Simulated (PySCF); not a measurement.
Dipole response of Rn⁺ (radon, charge +1)

[Xe] 4f14 5d10 6s2 6p5, 2P determinant. Calculation: PySCF 2.14, in aug-cc-pV5Z-PP with ECP60MDF; scalar relativity through the core potential. Coupled (time-dependent) response in atomic units; α is the mean over directions.

```csv
method,mean α (bohr³),"α xx, yy, zz",C₆ (like pair),S(−4)
UHF,21.62,"20.48, 22.19, 22.19",218.1,70.31
```

S(−4) is the Cauchy moment in α(ω) = α(0) + S(−4) ω² + …

Spin-orbit coupling is absent.

α(iu) at UHF:

| u (hartree) | α(iu) (bohr³) |
| --- | --- |
| 0 | 21.62 |
| 0.0500 | 21.45 |
| 0.100 | 20.94 |
| 0.200 | 19.19 |
| 0.300 | 16.93 |
| 0.500 | 12.56 |
| 0.750 | 8.692 |
| 1.00 | 6.301 |
| 1.50 | 3.803 |
| 2.00 | 2.609 |
| 3.00 | 1.501 |
| 5.00 | 0.7021 |

A single London oscillator, α(iu) = α/(1 + u²/ω²), gives C₆ = (3/4) ω α². Matching the computed C₆ needs ω = 4 × 218.1 / (3 × 21.62²) = 0.622 hartree.

For an ion, C₆ is the dispersion term alone; charge-induced terms of lower order in 1/R come first.

The components differ because the open shell of this determinant is not spherical; for a pure term their mean is the scalar polarisability.

Energies and moments cover only the electrons outside the core potential. Spin-orbit coupling, absent here, splits the open shell strongly.
